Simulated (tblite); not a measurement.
Start geometry of `O=S(=O)(O)[C+]1[CH]C1` [radical] from a force field or distance geometry (Å):
```
atom  x, y, z in Å
O1     1.7294   -0.5350    1.6293
S2     1.2483   -0.6829    0.1959
O3     1.1818   -2.1582   -0.1295
O4     2.4082    0.0837   -0.7658
C5    -0.3102    0.1080    0.1152
C6    -1.3358    1.1074    0.5423
C7    -1.6374    0.1918   -0.6086
H8     2.4795    1.0403   -0.4791
H9    -1.8282    0.9263    1.5313
H10   -1.6935    0.6560   -1.5926
H11   -2.2367   -0.7348   -0.4643
```

Problem. What comes out of this run: tblite, GFN2-xTB geometry optimisation, gas phase?

Solution. 
```
atom  x, y, z in Å
O1     2.0484    0.2178    1.4881
S2     1.3469   -0.4089    0.4448
O3     0.7725   -1.7187    0.5273
O4     1.9968   -0.1680   -0.9415
C5    -0.3162    0.2131    0.2329
C6    -1.5284    0.3396    0.7766
C7    -1.4737    0.2699   -0.6974
H8     2.8059    0.3560   -0.9569
H9    -2.1687    0.3728    1.6320
H10   -1.5092    1.1229   -1.3799
H11   -1.9688   -0.5939   -1.1518
```

The energy falls by 263.5 kJ/mol over 92 L-BFGS steps, the largest force on an atom goes from 6.15 to 0.010 eV/Å, and the atoms move by 0.654 Å rms after alignment. The bond that changes most is C5–C6 (ends: carbon bonded to 2 C and S; carbon bonded to 2 C and H), which shortens by 0.160 Å. Bonds longer at the end by more than 0.005 Å: 1 of 11; shorter: 9. Among the angles that change most is C5–C6–H9, from 116.5° to 150.8°. Among the dihedrals that turn most is O4–S2–C5–C6, from -88° to 173°. Rotational constants go from 3900, 1576, 1548 to 4362, 1828, 1686 MHz. The orientation of the end geometry is arbitrary; only internal coordinates are fixed.

Its GFN2-xTB frequencies are all real (lowest 80 cm⁻¹).

One conformer stands for the species.

The numbers are calculated, not measured.

Wall times with 11 atoms in the input: GFN2-xTB harmonic vibrations run, 0.21 s; GFN2-xTB geometry optimisation, 0.38 s. They ran on one thread of Arm Neoverse V2. This isn't a like-for-like benchmark. The hosts were shared with other jobs.
